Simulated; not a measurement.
Basis sets compared for Cu(AsMe3)H (C3H10AsCu). Charge 0, multiplicity 1. Geometry PBE-D4/def2-SVP. The program on 4 threads of Intel Xeon on a shared host; times are rough, and most runs start from earlier orbitals.

```
atom   x (Å)   y (Å)   z (Å)
 Cu1  -2.359   0.321  -1.311
 As2  -0.356   0.047  -0.202
  C3   1.109   1.277  -0.655
  C4  -0.382   0.229   1.755
  C5   0.560  -1.681  -0.388
  H6   2.012   1.051  -0.055
  H7   0.782   2.316  -0.459
  H8   1.343   1.180  -1.732
  H9  -0.751   1.238   2.020
 H10  -1.077  -0.521   2.179
 H11   0.631   0.080   2.177
 H12  -0.108  -2.486  -0.024
 H13   0.778  -1.863  -1.458
 H14   1.504  -1.690   0.191
 H15  -3.687   0.504  -2.038
```

Binding counts from free atoms (Cu doublet, As quartet, C triplet, H doublet) in the same basis, without a counterpoise term.

| level | functions | energy (Eh) | HOMO (eV) | LUMO (eV) | binding per atom (eV) | wall time |
| --- | --- | --- | --- | --- | --- | --- |
| PBE-D4/def2-SVP | 155 | -3995.3841 | -4.44 | -0.52 | 3.58 | 1.6 s |
| PBE-D4/def2-TZVP | 246 | -3996.0531 | -4.70 | -0.83 | 3.55 | 3 s |
| PBE0-D4/def2-SVP | 155 | -3995.4786 | -5.52 | 0.30 | 3.52 | 2.6 s |
| PBE0-D4/def2-TZVP | 246 | -3996.1325 | -5.75 | -0.01 | 3.49 | 7.5 s |

**Question.** Estimate the rows for PBE-D4/def2-TZVPD, PBE0-D4/def2-TZVPD.

**Answer.** 
```tsv
level	functions	energy (Eh)	HOMO (eV)	LUMO (eV)	binding per atom (eV)	wall time
PBE-D4/def2-TZVPD	303	-3996.0550	-4.71	-1.21	3.55	3.7 s
PBE0-D4/def2-TZVPD	303	-3996.1340	-5.76	-0.49	3.49	6 s
```
